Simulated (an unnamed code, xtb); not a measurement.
Ligand exchange: C2H5ClSi + NaNH2 → C2H7NSi + NaCl

Species: C2H5ClSi `C=C[SiH2]Cl`, singlet; NaNH2 `[NH2][Na]`, singlet; C2H7NSi `C=C[SiH2]N`, singlet; NaCl, singlet. The partners trade Cl for NH2: Si–Cl and Na–NH2 bonds give way to Si–NH2 and Na–Cl.

Shapes, held fixed at every level: PBE0-D4/def2-TZVP. Flexible molecules stand in one conformer, not always the lowest. Programs: unnamed code, xtb 6.7.1. The zero-point and thermal change to 298 K, harmonic and unscaled (PBE0-D4/def2-TZVP), is +6.1 kJ/mol.

| level | kind | ΔH(298 K) (kJ/mol) | less CCSD(T)/def2-TZVPP |
| --- | --- | --- | --- |
| GFN2-xTB | semi-empirical | -185.7 | -20.0 |
| PBE-D4/def2-TZVPP | GGA | -153.3 | +12.4 |
| B3LYP-D4/def2-TZVPP | global hybrid | -165.7 | 0.0 |
| BHLYP-D4/def2-TZVPP | global hybrid | -180.0 | -14.3 |
| MP2/def2-SVP | perturbation theory | -175.0 | -9.3 |
| CCSD(T)/def2-SVP | coupled cluster or CI | -173.6 | -7.9 |
| CCSD/def2-TZVPP | coupled cluster or CI | -170.4 | -4.7 |
| CCSD(T)/def2-TZVPP | coupled cluster or CI | -165.7 | 0.0 |

The highest level, CCSD(T)/def2-TZVPP, gives ΔH(298 K) = -165.7 kJ/mol; the levels span -185.7 to -153.3. The column of differences is taken from that level and isn't an error. No measured value is set beside it here. Correlated rows may include outer-core shells of Na, which these sets cover unevenly.

The unnamed code was a development build.
